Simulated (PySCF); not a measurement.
## Removing the step error of a finite difference

System: C2H8AlFO, singlet, geometry from GFN2-xTB (such geometries of metal compounds can be far from the true shape). Level: PySCF with B3LYP/6-31G, polarisability. Sums are taken with unrounded values, so a last digit can differ.

Second differences of the energy in a field along z gave a polarisability along z of 46.174 bohr³ at step 0.005 and 46.337 bohr³ at step 0.02 (atomic units).

Extrapolate to zero step.

The leading error of a symmetric difference goes as h², so A(h) = A0 + c h². Then c = (46.337 - (46.174))/(0.02² - 0.005²) = 434 (atomic units) and A0 = 46.174 - c × 0.005² = 46.163 bohr³. The analytic value from the same program and level is 46.163 bohr³: the smaller step missed it by 0.010, the extrapolation by 0.000.
